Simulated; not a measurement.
Series: sandwiches with metal-metal bonds or inorganic rings. Gas-phase values, no solvent. Each species was relaxed from one start; no search for lower structures was made at this level. Multiplicities of some members were assumed. In the def2 sets, heavy atoms carry core potentials.

These are PBE0-D3(BJ)/def2-SVPD // PBE-D3(BJ)/def2-SVP in values and carry that method's errors. All candidates: neutral, multiplicity 1.

```
Item             Result
-------------  --------
HOMO           -6.42 eV
LUMO           -3.02 eV
HOMO–LUMO gap   3.41 eV
```

### Question
Identify which member has these values.
A) diberyllocene Be2Cp2
B) Cd2Cp2
C) Fe(P5)2
D) Zn2Cp2

### Answer
C, Fe(P5)2. The others give Zn2Cp2: -6.64 eV, -0.10 eV, 6.54 eV; Cd2Cp2: -6.32 eV, -1.31 eV, 5.01 eV; diberyllocene Be2Cp2: -5.36 eV, 0.60 eV, 5.96 eV
